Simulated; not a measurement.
CH3AlFN can be A, `F[CH]1[NH][AlH]1`, or B, `N=[CH][AlH][F]`.

Isolated molecules relaxed with PBE0-D4/def2-TZVP; ΔE leaves out vibrations. CCSD(T)/CBS adds triple-zeta CCSD(T) − MP2 to the extrapolated MP2 energy (def2 sets, frozen cores). Functionals use def2-TZVPP. B3LYP here is the variant with VWN-RPA as its local correlation; programs differ in this. One conformer a species, not always the lowest.

Question: Which isomer does CCSD(T)/CBS put lower? Give the gap. (An estimate is asked.)

Answer: the program gave: B, by 236.1 kJ/mol.

Question: Give E(B) − E(A) in kJ/mol with HF/def2-TZVPP, CCSD/def2-TZVPP, PBE0-D4, B3LYP, ωB97M-V, B2PLYP, CCSD(T)/def2-SVP. (Best estimate.)

Answer: The calculation gave: HF/def2-TZVPP -266.6, CCSD/def2-TZVPP -242.0, PBE0-D4 -209.3, B3LYP -232.1, ωB97M-V -224.3, B2PLYP -235.6, CCSD(T)/def2-SVP -235.1. None reverses the order clearly.

Question: Does the order hold for the free energy at 298.15 K (harmonic terms from PBE0-D4)? (Best estimate.)

Answer: Computed: Yes: G(B) − G(A) = -241.7 kJ/mol, for one conformer each.

Largest T1 diagnostic: 0.015.

Leaving LDA and LC-ωPBE aside and taking each functional with its dispersion term where it has one, the values, not all of them listed here, spread over 35.3 kJ/mol, from BHLYP-D4 to PBE-D4. LDA lies +34.5 kJ/mol from PBE without D4. From PBE to PBE0 (25 % exact exchange), in def2-TZVPP and without D4, E(B) − E(A) moves by −5.5 kJ/mol.

Wall times of runs on species here (7 atoms): PBE-D4/def2-TZVPP single point (2 runs), 3 to 4.1 s each; BHLYP-D4/def2-TZVPP single point (2 runs), 3 to 4.3 s each; wB97M-V/def2-TZVPP single point (2 runs), 10 to 16 s each; PBE0-D4/def2-TZVP vibrational analysis (2 runs), 94 s to 2.8 min each. They ran on 2 threads of Intel Xeon Platinum 8259CL or Intel Xeon at 2.5 GHz. The hosts were shared, and the program was a development build.
